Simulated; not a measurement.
The numbers below are computed, except where a source is named.
As3+, configuration [Ar] 3d10 4s2.

Level of theory: scalar-relativistic Kohn-Sham, PBEsol, spin-polarised, spherical densities, finite nucleus; Fermi nuclear charge, rms radius 4.0968 fm (a radial shooting solver on a logarithmic mesh with Libxc functionals).

Energy parts (hartree):
| part | energy |
|---|---|
| total | -2257.17698 |
| kinetic | 2300.49822 |
| electron-nucleus | -5404.78117 |
| Hartree | 928.19592 |
| exchange-correlation | -81.08995 |

Orbitals (lengths in bohr, moments of r in powers of bohr; <r^-3> diverges for s and p1/2):
orbital  occ.  eigenvalue (hartree)  <r^-3>
1s          2             -431.6232       -
2s          2             -55.86652       -
2p          6             -49.16046    1106
3s          2              -8.24488       -
3p          6              -6.17041   153.5
3d         10              -2.75415   17.05
4s          2              -1.63395       -

The highest occupied level is 4s at -44.462 eV. The density falls to 0.001 e/bohr^3 at r = 3.14 bohr. The electron density at the nucleus is 3.595e+04 e/bohr^3 (large components only). Summed over all electrons, <r^2> = 16.37 bohr^2, which gives a Langevin (diamagnetic) susceptibility term of -13 x 10^-6 cm^3/mol.

Time and hardware: the run behind this took 0.14 s on one thread (processor not recorded).
